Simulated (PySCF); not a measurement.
Isomers of C8H18S, mass 146.113 u with the commonest isotopes. Level of theory: PBE0/pcSseg-1 in PySCF (dipole) on a GFN2-xTB geometry, gas phase. One conformer each, none proved a minimum here; rigid rotors.

**Question.** Order these by rotational constant B, largest first.
A. `[CH3:1][CH:2]([CH3:3])[S:4][C@H:5]([CH3:6])[CH:7]([CH3:8])[CH3:9]` with C1–C2–S4–C5 154°, C2–S4–C5–C6 -89°, S4–C5–C7–C8 57°
B. `[CH3:1][S:2][C@H:3]([CH3:4])[CH2:5][C:6]([CH3:7])([CH3:8])[CH3:9]` with C1–S2–C3–C4 65°, S2–C3–C5–C6 -68°
C. `[CH3:1][S:2][CH2:3][CH2:4][CH2:5][C:6]([CH3:7])([CH3:8])[CH3:9]` with C1–S2–C3–C4 -72°, S2–C3–C4–C5 -177°, C3–C4–C5–C6 -179°
D. `[CH3:1][C@H:2]([SH:3])[C@H:4]([CH3:5])[C:6]([CH3:7])([CH3:8])[CH3:9]` with C1–C2–S3–H -64°, C1–C2–C4–C5 35°

**Answer.** B (872.3 MHz), D (837.6 MHz), A (812.5 MHz), C (502.6 MHz).

**Question.** Order these by dipole moment, smallest first.
A. `[CH3:1][CH:2]([CH3:3])[S:4][C@H:5]([CH3:6])[CH:7]([CH3:8])[CH3:9]` with C1–C2–S4–C5 154°, C2–S4–C5–C6 -89°, S4–C5–C7–C8 57°
B. `[CH3:1][C@H:2]([SH:3])[C@H:4]([CH3:5])[C:6]([CH3:7])([CH3:8])[CH3:9]` with C1–C2–S3–H -64°, C1–C2–C4–C5 35°
C. `[CH3:1][S:2][CH2:3][CH2:4][CH2:5][C:6]([CH3:7])([CH3:8])[CH3:9]` with C1–S2–C3–C4 -72°, S2–C3–C4–C5 -177°, C3–C4–C5–C6 -179°

**Answer.** A (1.60 D), C (1.81 D), B (1.94 D).

**Question.** Order these by rotational constant C, smallest first.
A. `[CH3:1][S:2][CH2:3][CH2:4][CH2:5][C:6]([CH3:7])([CH3:8])[CH3:9]` with C1–S2–C3–C4 -72°, S2–C3–C4–C5 -177°, C3–C4–C5–C6 -179°
B. `[CH3:1][CH:2]([CH3:3])[S:4][C@H:5]([CH3:6])[CH:7]([CH3:8])[CH3:9]` with C1–C2–S4–C5 154°, C2–S4–C5–C6 -89°, S4–C5–C7–C8 57°
C. `[CH3:1][C@H:2]([SH:3])[C@H:4]([CH3:5])[C:6]([CH3:7])([CH3:8])[CH3:9]` with C1–C2–S3–H -64°, C1–C2–C4–C5 35°
D. `[CH3:1][S:2][C@H:3]([CH3:4])[CH2:5][C:6]([CH3:7])([CH3:8])[CH3:9]` with C1–S2–C3–C4 65°, S2–C3–C5–C6 -68°

**Answer.** A (485.6 MHz), B (726.7 MHz), D (775.6 MHz), C (807.0 MHz).

| SMILES | point group | Ia (u·Å²) | Ib (u·Å²) | Ic (u·Å²) | κ | μa (D) | μb (D) | μc (D) |
| --- | --- | --- | --- | --- | --- | --- | --- | --- |
| CSCCCC(C)(C)C | C1 | 174.67 | 1005.48 | 1040.66 | -0.99 | 1.23 | 1.05 | 0.81 |
| C[C@H](S)[C@H](C)C(C)(C)C | C1 | 255.65 | 603.37 | 626.27 | -0.95 | 1.48 | 1.25 | 0.02 |
| CC(C)S[C@H](C)C(C)C | C1 | 238.81 | 621.97 | 695.46 | -0.88 | 0.23 | 0.06 | 1.59 |
| CS[C@H](C)CC(C)(C)C | C1 | 260.58 | 579.37 | 651.63 | -0.83 | 0.34 | 0.74 | 1.35 |

Timing: 4 timed runs behind this (PBE0/pcSseg-1 NMR shielding; inputs of 27 atoms) needed 59 s to 1.8 min of wall time each, on one thread of Intel Xeon (where recorded). Some hosts were shared with other jobs.
